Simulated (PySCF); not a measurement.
Species: In(OMe2)Cl3, C₂H₆Cl₃InO.
Bonds: In1–O2, In1–Cl11, In1–Cl12, In1–Cl13, O2–C3, O2–C4. Hydrogens: H5, H6, H7 on C3; H8, H9, H10 on C4.

Computed, not measured: PBE0-D3(BJ)/def2-SVP geometry optimisation, gas phase, def2 core potentials past Kr in PySCF 2.14.0.

Task: How far are the bound atoms from In1?

Result: 4 atoms: O2 2.263 Å, Cl13 2.339 Å, Cl11 2.341 Å, Cl12 2.343 Å. The nearest atom not counted as bound is H10, at 3.09 Å.

Task: List the angles at In1.

Result: 
| angle | degrees | distance of the outer atoms (Å) |
| --- | --- | --- |
| Cl11–In1–Cl13 | 122.0 | 4.09 |
| Cl11–In1–Cl12 | 117.8 | 4.01 |
| Cl12–In1–Cl13 | 115.9 | 3.97 |
| O2–In1–Cl11 | 98.9 | 3.50 |
| O2–In1–Cl13 | 97.4 | 3.46 |
| O2–In1–Cl12 | 94.5 | 3.38 |

Task: Describe the arrangement about In1 in numbers.

Result: Angles from 94.5° to 122.0°; τ4 = (360° − α − β)/141° = 0.85 with α and β the two widest (0 for a square, 1 for a tetrahedron).

Task: What are the other bond lengths?

Result: O2–C3, O2–C4 1.421 Å; C3–H5 and 5 like bonds 1.100 Å.

Task: Give some angles away from the centre.

Result: In1–O2–C3 116.6°, In1–O2–C4 116.4°, C3–O2–C4 114.7°.

Charge 0, singlet. PBE0-D3(BJ)/def2-SVP frequencies: not computed here.

Time and hardware: the PBE0-D3(BJ)/def2-SVP geometry optimisation behind this (13 atoms in its input) needed 3.4 min of wall time on one thread of AMD EPYC 9R45, with a peak memory of 0.64 GiB. The host was shared, so the time is rough.
